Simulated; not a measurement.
Mulliken charges of CH$_{5}$BrSi$_{2}$, SMILES `BrC1[SiH2][SiH2]1` from r2SCAN/def2-TZVPP (PBE0-D4/def2-TZVP geometry).

```tsv
atom	x (Å)	y (Å)	z (Å)	charge (e)
Br1	-0.810	-0.653	-2.348	-0.124
C2	-0.581	0.250	-0.661	-0.218
Si3	1.152	0.584	0.041	0.203
Si4	-0.440	-0.730	0.960	0.203
H5	-1.258	1.101	-0.615	0.126
H6	1.436	1.982	0.443	-0.058
H7	2.262	-0.066	-0.690	-0.038
H8	-0.319	-2.195	0.799	-0.037
H9	-1.353	-0.321	2.054	-0.058
```

Q: By hand: the dipole of these point charges (1 e Å = 4.8032 D).

A: Σ q r = (0.134, 0.123, 0.413) e Å, of length 0.451 e Å = 2.17 D.

Q: How does the dipole of the full density compare? (Best estimate.)

A: Computed: (0.063, 0.164, 0.343) e Å, 1.85 D; the point charges give 1.17 times that, at 12° from its direction.

Point charges leave out the atoms' own dipoles, such as those of lone pairs, and Mulliken's split depends on the basis, so the two needn't agree.

Wall times of runs on this molecule (9 atoms): PBE0-D4/def2-TZVPP single point, 3.6 s; PBE0-D4/def2-TZVP relaxation, 33 s; PBE0-D4/def2-TZVP vibrational analysis, 2.4 min. They ran on 4 threads of Arm Neoverse V1. The hosts were shared, so the times are rough. The program was a development build.
